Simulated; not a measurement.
**Nudged elastic band run: Cl2FHSi**

The input (input.yaml):

```yaml
crystal:
  periodic: [false, false, false]
  atoms:
    - { symbol: Si, position_ang: [0.30319, -0.028652, 0.09081] }
    - { symbol: Cl, position_ang: [0.634916, -0.036581, 2.116297] }
    - { symbol: H, position_ang: [1.593451, 0.000112, -0.649612] }
    - { symbol: F, position_ang: [-0.557362, 1.29937, -0.275707] }
    - { symbol: Cl, position_ang: [-0.799096, -1.67495, -0.450187] }
basis:
  gaussian: { orbitals: def2-SVP }
hamiltonian:
  xc: pbe
  dispersion: d4
neb:
  order_check: false
  images: 9
  f_tol: 0.05
  max_iterations: 60
  final_atoms:
    - { symbol: Si, position_ang: [-0.26422312, -0.02594845, -0.93641393] }
    - { symbol: Cl, position_ang: [1.48035198, -0.12027468, 1.54653513] }
    - { symbol: H, position_ang: [2.52367602, 0.16651775, 0.82707549] }
    - { symbol: F, position_ang: [-1.14461275, 1.22251711, -0.31231263] }
    - { symbol: Cl, position_ang: [-1.42009313, -1.68351272, -0.29328306] }
  initial_path:
    images:
      - { positions_ang: [[0.30319, -0.028652, 0.09081], [0.634916, -0.036581, 2.116297], [1.593451, 0.000112, -0.649612], [-0.557362, 1.29937, -0.275707], [-0.799096, -1.67495, -0.450187]] }
      - { positions_ang: [[0.24250112, -0.02290958, 0.07272641], [0.7628508, -0.02923397, 2.08317355], [1.60593212, -6.755e-05, -0.49665271], [-0.59577285, 1.29902644, -0.32621883], [-0.84041218, -1.68751635, -0.50142742]] }
      - { positions_ang: [[0.18181223, -0.01716716, 0.05464282], [0.8907856, -0.02188693, 2.0500501], [1.61841323, -0.00024709, -0.34369343], [-0.6341837, 1.29868289, -0.37673065], [-0.88172836, -1.70008271, -0.55266784]] }
      - { positions_ang: [[0.12112335, -0.01142474, 0.03655923], [1.0187204, -0.0145399, 2.01692665], [1.63089435, -0.00042664, -0.19073414], [-0.67259455, 1.29833933, -0.42724248], [-0.92304455, -1.71264906, -0.60390826]] }
      - { positions_ang: [[0.06043446, -0.00568232, 0.01847564], [1.1466552, -0.00719286, 1.98380321], [1.64337546, -0.00060618, -0.03777486], [-0.7110054, 1.29799577, -0.47775431], [-0.96436073, -1.72521541, -0.65514868]] }
      - { positions_ang: [[-0.00025442, 6.01e-05, 0.00039205], [1.27459, 0.00015417, 1.95067976], [1.65585658, -0.00078573, 0.11518443], [-0.74941625, 1.29765222, -0.52826613], [-1.00567691, -1.73778177, -0.7063891]] }
      - { positions_ang: [[-0.05304816, -0.00514161, -0.18696914], [1.3157424, -0.0239316, 1.86985083], [1.82942047, 0.03267497, 0.25756264], [-0.82845555, 1.28262519, -0.48507543], [-1.08856016, -1.72692796, -0.62376789]] }
      - { positions_ang: [[-0.1058419, -0.01034332, -0.37433034], [1.35689479, -0.04801737, 1.78902191], [2.00298435, 0.06613566, 0.39994085], [-0.90749485, 1.26759817, -0.44188473], [-1.1714434, -1.71607415, -0.54114669]] }
      - { positions_ang: [[-0.15863564, -0.01554503, -0.56169153], [1.39804719, -0.07210314, 1.70819298], [2.17654824, 0.09959636, 0.54231906], [-0.98653415, 1.25257115, -0.39869403], [-1.25432664, -1.70522034, -0.45852548]] }
      - { positions_ang: [[-0.21142938, -0.02074674, -0.74905273], [1.43919958, -0.09618891, 1.62736405], [2.35011213, 0.13305705, 0.68469727], [-1.06557345, 1.23754413, -0.35550333], [-1.33720989, -1.69436653, -0.37590427]] }
      - { positions_ang: [[-0.26422312, -0.02594845, -0.93641393], [1.48035198, -0.12027468, 1.54653513], [2.52367602, 0.16651775, 0.82707549], [-1.14461275, 1.22251711, -0.31231263], [-1.42009313, -1.68351272, -0.29328306]] }
```

Launched with:

```bash
$ dft run input.yaml --threads 1 --pin off --max-ram 2048MiB --backend cpu --events-out ev --progress --plain --runs-dir out
```

Output, in part (warnings, iteration lines, the closing report on the highest movable image, with atoms numbered from 0):

```
NEB end point (image 0): max|allowed force component| = 2.677e-2 eV/Å (the criterion of neb.relax_end_points is 1.000e-2)
NEB end point (image 10): max|allowed force component| = 7.721e-3 eV/Å (the criterion of neb.relax_end_points is 1.000e-2)
NEB iter   1: max|band force component| = 5.827e0 eV/Å  barrier→ = 3.7106 eV  barrier← = 1.5406 eV  Δτ_max = 0.1911 Å  (279 SCF iters)
NEB iter   2: max|band force component| = 2.959e0 eV/Å  barrier→ = 2.9626 eV  barrier← = 0.7927 eV  Δτ_max = 0.1892 Å  (280 SCF iters)
NEB iter   3: max|band force component| = 1.542e0 eV/Å  barrier→ = 2.8244 eV  barrier← = 0.6545 eV  Δτ_max = 0.2000 Å  (273 SCF iters)
NEB iter   4: max|band force component| = 1.526e0 eV/Å  barrier→ = 2.7364 eV  barrier← = 0.5664 eV  Δτ_max = 0.1874 Å  (274 SCF iters)
NEB iter   5: max|band force component| = 3.303e0 eV/Å  barrier→ = 2.7364 eV  barrier← = 0.5664 eV  Δτ_max = 0.0885 Å  (265 SCF iters)
NEB iter   6: max|band force component| = 7.455e-1 eV/Å  barrier→ = 2.6296 eV  barrier← = 0.4596 eV  Δτ_max = 0.0959 Å  (248 SCF iters)
NEB iter   7: max|band force component| = 6.879e-1 eV/Å  barrier→ = 2.5563 eV  barrier← = 0.3863 eV  Δτ_max = 0.0890 Å  (247 SCF iters)
NEB iter   8: max|band force component| = 5.515e-1 eV/Å  barrier→ = 2.5614 eV  barrier← = 0.3914 eV  CI = image 5  Δτ_max = 0.1008 Å  (244 SCF iters)
NEB iter   9: max|band force component| = 3.601e-1 eV/Å  barrier→ = 2.6279 eV  barrier← = 0.4579 eV  CI = image 5  Δτ_max = 0.0781 Å  (248 SCF iters)
NEB iter  10: max|band force component| = 4.470e-1 eV/Å  barrier→ = 2.6253 eV  barrier← = 0.4553 eV  CI = image 5  Δτ_max = 0.0389 Å  (246 SCF iters)
NEB iter  11: max|band force component| = 1.804e-1 eV/Å  barrier→ = 2.6250 eV  barrier← = 0.4550 eV  CI = image 5  Δτ_max = 0.0174 Å  (247 SCF iters)
NEB iter  12: max|band force component| = 5.802e-2 eV/Å  barrier→ = 2.6230 eV  barrier← = 0.4530 eV  CI = image 5  Δτ_max = 0.0141 Å  (249 SCF iters)
NEB iter  13: max|band force component| = 3.834e-2 eV/Å  barrier→ = 2.6226 eV  barrier← = 0.4526 eV  CI = image 5  Δτ_max = 0.0000 Å  (477 SCF iters)
Total energy: -35628.37739734 eV, -1309.3187195707 hartree
Atom 0 at     0.197436    -0.013026    -0.475734 Å, force     0.000841    -0.034727    -0.010831 eV/Å
Atom 1 at     1.170973    -0.046130     1.858200 Å, force     0.000085    -0.007191     0.005822 eV/Å
Atom 2 at     1.634779     0.029893     0.314737 Å, force    -0.022624     0.010763    -0.006882 eV/Å
Atom 3 at    -0.799813     1.275340    -0.361802 Å, force     0.002803     0.003198     0.003948 eV/Å
Atom 4 at    -1.028276    -1.686778    -0.503799 Å, force     0.018895     0.027957     0.007943 eV/Å
Dipole moment:     0.151139    -0.044947    -0.264860 e Å
```

The forces met the threshold. A vibrational analysis at the climbing image gives one clearly imaginary mode, 767i cm⁻¹: a first-order saddle point. The orbitals stay closed-shell, which can raise the energy where a bond breaks towards radicals; this wasn't checked here.

Final band (atoms are numbered from 1 in the order of the input):

```tsv
image	path coordinate (Å)	energy (eV)	Si1–Cl2 (Å)	Si1–H3 (Å)	Cl2–H3 (Å)
0	0.00	0.00	2.05	1.49	2.93
1	0.28	0.12	2.05	1.48	2.68
2	0.56	0.56	2.08	1.47	2.39
3	0.83	1.39	2.18	1.48	2.10
4	1.11	2.28	2.35	1.52	1.85
5	1.39	2.62	2.53	1.64	1.61
6	1.71	2.41	2.77	1.92	1.38
7	2.02	2.27	3.02	2.28	1.32
8	2.34	2.22	3.08	2.64	1.30
9	2.66	2.18	3.04	2.99	1.30
10	2.98	2.17	3.04	3.30	1.30
```

Run time: 3.7 min on 1 thread of Arm Neoverse V2 (shared host), peak memory 0.12 GiB.
